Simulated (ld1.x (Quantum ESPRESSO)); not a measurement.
**Transferability test, RRKJ potential for francium**

- Element: Fr
- Generator: ld1.x (Quantum ESPRESSO) 7.5
- Type: norm-conserving RRKJ (Kleinman–Bylander form)
- Functional: BP86
- Relativity: scalar-relativistic
- Frozen core: [Xe] 4f14 5d10
- Valence charge: 9
- Reference configuration: 6s2 6p6 6d0 7s1 7p0
- Partial waves: 6s (bound): rc 2.35 bohr; 6p (bound): rc 3.55 bohr; 6d (bound, empty): rc 4.20 bohr
- Local potential: the d channel
- Core correction: a·sin(br)/r model core, default radius (core density twice the valence density)
- rho0: 0.02

Occupied shells without a wave of their own: 7s. They enter only through the test configuration that unscreens the potential, and ld1.x also counts them in the model core charge.

Energies are relative to the spin-unpolarised reference configuration 6s2 6p6 6d0 7s1 7p0; without spin polarisation the order of configurations can differ from experiment.

ld1.x takes every shell without a wave as core, so the model core holds the 7s electrons as well and exchange and correlation see them twice. This cancels in the reference configuration, but the file is broken for other ones, and its errors say nothing about a proper core correction.

| valence configuration | charge | ΔE all-electron (eV) | error AE − PS (meV) |
| --- | --- | --- | --- |
| 6s2 6p6 6d0 7s0 7p0 | +1 | 4.107 | -551 |
| 6s2 6p6 6d0 7s0.5 7p0 | +0.5 | 1.609 | -170 |
| 6s2 6p6 6d0 7s0 7p1 | 0 | 1.652 | -299 |
| 6s2 6p5 6d0 7s1 7p0 | +1 | 16.397 | +15 |
| 6s2 6p6 6d1 7s0 7p0 | 0 | 1.957 | -251 |
| 6s2 6p6 6d0.5 7s0.5 7p0 | 0 | 0.988 | -115 |
| 6s1 6p6 6d0 7s1 7p0 | +1 | 33.452 | +117 |

The calculation behind this took 1.8 s of wall time on one thread (processor not recorded).
